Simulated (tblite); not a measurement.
Compound: 2-ethylbutanal, C6H12O.
Numbering: `[CH3:1][CH2:2][CH:3]([CH:4]=[O:5])[CH2:6][CH3:7]` (hydrogens: H8, H9, H10 on C1; H11, H12 on C2; H13 on C3; H14 on C4; H15, H16 on C6; H17, H18, H19 on C7)

Computed with GFN2-xTB (tblite), gas phase: nudged elastic band of 9 images (0 to 8), spring 0.2 eV/Å², climbing image at the end, force threshold 0.05 eV/Å. No saddle search or frequency run followed, so the top image need not be a first-order saddle, and its height can exceed the method's true barrier by a kcal/mol or more.

The band describes a rotation about C2–C3 (chain CH2 carbon, sp3 carbon next to a carbonyl), followed by the dihedral C1–C2–C3–C4, from the optimised start (65°) to a second optimised geometry at 172°.

Task: How does the energy change from image to image?

Result: 
```
image  dihedral (°)  E (kcal/mol)  C2–C3 (Å)  C1···C4 (Å)  largest true force (eV/Å)
    0            65          0.00      1.535         3.01                       0.01
    1            77          0.29      1.536         3.13                       0.05
    2            90          1.00      1.539         3.28                       0.05
    3           103          1.76      1.542         3.42                       0.04
    4           117          2.18      1.545         3.55                       0.04
    5           131          2.04      1.544         3.66                       0.03
    6           144          1.49      1.542         3.74                       0.04
    7           159          0.96      1.539         3.81                       0.03
    8           172          0.79      1.541         3.82                       0.01
```

Barriers of this band. The top is image 4 at 117°: 2.18 kcal/mol forward and 1.39 kcal/mol back; the end lies 0.79 kcal/mol above the start. The central bond is 0.010 Å longer at the top than at the start.

Task: What rate follows at 298 K for crossing this barrier forward?

Result: Taking the electronic barrier for the free energy of activation (no zero-point or entropy terms, transmission 1), rate = (kT/h)·exp(−ΔE/kT) ≈ 2 × 10^11 s⁻¹, whose inverse is 6 × 10^-12 s. An error of 1 kcal/mol in the barrier changes this by a factor of 5, and the method and the loose band can each miss by that much or more. The barrier is only 3.7 kT, where transition-state theory is rough.

Task: How would the two end points share their population at 298 K, from these energies alone?

Result: exp(−ΔE/kT) with ΔE = 0.034 eV gives 0.27 for the higher one (end) against 1 for the lower, without vibrational, rotational or degeneracy terms. GFN2-xTB can put conformers this close in the wrong order.

Task: How long is the path, and how are the images spaced?

Result: Cartesian distances between aligned neighbours (all atoms, Å): 0.59, 0.66, 0.67, 0.68, 0.67, 0.68, 0.71, 0.90; the sum is 5.55 Å, and the top lies 47 % of the way along.

The cost below is that of the whole band run. Time: 3.0 s of wall time; peak memory 0.19 GiB. Hardware: one thread, AMD EPYC 7R43 (x86_64) (shared host).
